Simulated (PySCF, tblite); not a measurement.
Isomers of C4H9OSi (doublet state). Level: GFN2-xTB in tblite, geometry and Hessian alike; calculated harmonic values, unscaled, isolated species. Errors from tens to a few hundred cm⁻¹ against measured bands are possible. Modes of hydrogen on silicon can be 10 to 20 % off. One conformer each. Open shells enter through the occupations alone, without spin polarisation, and single modes of such species can be off by tens of per cent.

Electronic energies: B3LYP/pcH-1 single points on the GFN2-xTB geometries (PySCF, gas phase).

| SMILES | electronic energy, lowest = 0 (kcal/mol) |
| --- | --- |
| [SiH3][C@@H]1C[CH]OC1 | 18.2 |
| CO[SiH]1C[CH]C1 | 0.0 |
| C/[C]=C\CO[SiH3] | 20.7 |

Problem. How do GFN2-xTB zero-point energies change the relative energies?

Solution. 
```csv
SMILES,ZPE (kcal/mol),of it from modes above 1550 cm⁻¹,electronic (kcal/mol),"with ZPE, lowest = 0 (kcal/mol)",lowest mode (cm⁻¹),rings
CO[SiH]1C[CH]C1,72.8,37.1,0.0,0.0,63,1
[SiH3][C@@H]1C[CH]OC1,71.6,35.0,18.2,17.0,108,1
C/[C]=C\CO[SiH3],69.7,37.5,20.7,17.5,19,0
```

The zero-point energies span 3.1 kcal/mol, from `C/[C]=C\CO[SiH3]` to `CO[SiH]1C[CH]C1`. The order is unchanged.

Problem. And how do the electronic energies of GFN2-xTB itself compare?

Solution. `CO[SiH]1C[CH]C1` 3.2; `[SiH3][C@@H]1C[CH]OC1` 2.7; `C/[C]=C\CO[SiH3]` 0.0 kcal/mol, lowest = 0. Against the energies above, taken from the same isomer `CO[SiH]1C[CH]C1`, the largest difference is 23.9 kcal/mol.

Wall times with 15 atoms in the input: PySCF (3 runs), 42 to 66 s each. They ran on one thread of AMD EPYC 7B13 or Arm Neoverse V1. The hosts were shared, so the times are rough.
